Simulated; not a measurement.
Values are calculated unless marked as measured or tabulated.
Ac+, 88 electrons, occupied as [Rn] 7s2.

Code: a radial shooting solver on a logarithmic mesh with Libxc functionals. Model: Dirac Kohn-Sham, AM05, spin-unpolarised, spherical densities, point nucleus.

Energy parts (hartree):
part                       energy
total                 -25773.3081
kinetic                31079.7558
electron-nucleus      -66079.2431
Hartree                 9663.8328
exchange-correlation    -437.6537

Orbitals (lengths in bohr, moments of r in powers of bohr; <r^-3> diverges for s and p1/2):
1s1/2: occ. 2; eigenvalue (hartree) -3925.680; <r^2> 0.0002870; <r^4> 2.332e-07; <r> 0.01432
2s1/2: occ. 2; eigenvalue (hartree) -724.1913; <r^2> 0.004254; <r^4> 0.00003219; <r> 0.05943
2p1/2: occ. 2; eigenvalue (hartree) -697.5224; <r^2> 0.002952; <r^4> 0.00001861; <r> 0.04834
2p3/2: occ. 4; eigenvalue (hartree) -578.1765; <r^2> 0.004122; <r^-3> 31310; <r^4> 0.00003338; <r> 0.05816
3s1/2: occ. 2; eigenvalue (hartree) -180.7285; <r^2> 0.02752; <r^4> 0.001149; <r> 0.1546
3p1/2: occ. 2; eigenvalue (hartree) -168.6412; <r^2> 0.02481; <r^4> 0.0009814; <r> 0.1456
3p3/2: occ. 4; eigenvalue (hartree) -141.3918; <r^2> 0.03100; <r^-3> 7650; <r^4> 0.001504; <r> 0.1633
3d3/2: occ. 4; eigenvalue (hartree) -122.0415; <r^2> 0.02336; <r^-3> 1357; <r^4> 0.0009610; <r> 0.1411
3d5/2: occ. 6; eigenvalue (hartree) -116.4185; <r^2> 0.02501; <r^-3> 1064; <r^4> 0.001088; <r> 0.1464
4s1/2: occ. 2; eigenvalue (hartree) -45.06094; <r^2> 0.1288; <r^4> 0.02385; <r> 0.3376
4p1/2: occ. 2; eigenvalue (hartree) -39.68228; <r^2> 0.1291; <r^4> 0.02453; <r> 0.3366
4p3/2: occ. 4; eigenvalue (hartree) -32.69333; <r^2> 0.1578; <r^-3> 1978; <r^4> 0.03642; <r> 0.3727
4d3/2: occ. 4; eigenvalue (hartree) -24.06437; <r^2> 0.1589; <r^-3> 326.4; <r^4> 0.03917; <r> 0.3711
4d5/2: occ. 6; eigenvalue (hartree) -22.76898; <r^2> 0.1682; <r^-3> 249.2; <r^4> 0.04379; <r> 0.3821
4f5/2: occ. 6; eigenvalue (hartree) -11.44977; <r^2> 0.1666; <r^-3> 59.84; <r^4> 0.05061; <r> 0.3761
4f7/2: occ. 8; eigenvalue (hartree) -11.12345; <r^2> 0.1714; <r^-3> 56.23; <r^4> 0.05349; <r> 0.3817
5s1/2: occ. 2; eigenvalue (hartree) -9.87344; <r^2> 0.5710; <r^4> 0.4594; <r> 0.7145
5p1/2: occ. 2; eigenvalue (hartree) -7.84742; <r^2> 0.6279; <r^4> 0.5665; <r> 0.7476
5p3/2: occ. 4; eigenvalue (hartree) -6.27162; <r^2> 0.7703; <r^-3> 443.7; <r^4> 0.8538; <r> 0.8282
5d3/2: occ. 4; eigenvalue (hartree) -3.32549; <r^2> 1.016; <r^-3> 58.45; <r^4> 1.579; <r> 0.9450
5d5/2: occ. 6; eigenvalue (hartree) -3.09769; <r^2> 1.081; <r^-3> 44.00; <r^4> 1.791; <r> 0.9747
6s1/2: occ. 2; eigenvalue (hartree) -1.74548; <r^2> 2.847; <r^4> 11.63; <r> 1.597
6p1/2: occ. 2; eigenvalue (hartree) -1.18035; <r^2> 3.619; <r^4> 19.39; <r> 1.795
6p3/2: occ. 4; eigenvalue (hartree) -0.92684; <r^2> 4.607; <r^-3> 69.37; <r^4> 31.66; <r> 2.024
6d3/2: occ. 0; eigenvalue (hartree) -0.31115; <r^2> 10.65; <r^-3> 4.800; <r^4> 188.8; <r> 3.040
6d5/2: occ. 0; eigenvalue (hartree) -0.29282; <r^2> 11.54; <r^-3> 3.510; <r^4> 221.1; <r> 3.164
7s1/2: occ. 2; eigenvalue (hartree) -0.33916; <r^2> 17.21; <r^4> 427.2; <r> 3.929
7p1/2: occ. 0; eigenvalue (hartree) -0.22581; <r^2> 24.97; <r^4> 913.7; <r> 4.726
7p3/2: occ. 0; eigenvalue (hartree) -0.19337; <r^2> 30.72; <r^-3> 9.221; <r^4> 1376; <r> 5.242

The highest occupied level is 7s1/2 at -9.229 eV. The density falls to 0.001 e/bohr^3 at r = 5.14 bohr. For comparison, the ionisation energy in NIST's Atomic Spectra Database is 11.75 eV (semi-empirical). In exact Kohn-Sham theory the highest level is minus the ionisation energy, but local and semilocal functionals leave it too shallow, through self-interaction and a potential that decays too fast; potentials with the right tail come closer.

Timing: the calculation behind this took 0.29 s on one thread of Arm Neoverse N1. The host was shared with other jobs, which can slow a run.
